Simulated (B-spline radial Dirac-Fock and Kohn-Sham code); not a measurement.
## Energy-loss ionisation edge L2 of Kr

System: the Kr atom in the configuration [Ar] 3d10 4s2 4p6. Model: the first Born approximation with generalised oscillator strengths from a Dirac-Hartree-Slater potential (longitudinal and transverse terms; continuum final states only, so no white lines or fine structure). Program: a radial B-spline solver. The edge is taken at 1730.9 eV (tabulated value).

Generalised oscillator strength df/dE of the whole subshell in 10⁻³ per eV, against momentum transfer:

```csv
q (1/a₀),20 eV above,100 eV above,150 eV above,200 eV above
0.0400,1.55,1.40,1.32,1.24
0.0695,1.55,1.40,1.32,1.24
0.121,1.55,1.40,1.32,1.24
0.210,1.55,1.40,1.32,1.24
0.365,1.55,1.40,1.32,1.24
0.634,1.54,1.39,1.32,1.24
1.10,1.52,1.38,1.31,1.23
1.91,1.47,1.34,1.28,1.21
3.33,1.32,1.23,1.19,1.14
5.78,0.967,0.944,0.936,0.920
10.0,0.420,0.435,0.446,0.455
17.5,0.0721,0.0770,0.0804,0.0832
30.3,0.00434,0.00470,0.00492,0.00510
```

As q goes to zero the values tend to the optical oscillator strength. At 200 eV above the edge the largest value on this grid is at q = 0.0400 per a₀; a free electron at rest would take up the loss of 1931 eV at q = 11.9 per a₀, where the Bethe ridge forms once the loss is well above the edge energy.

Values without a named source are computed, but for edge energies of neutral atoms, which are taken from tables.
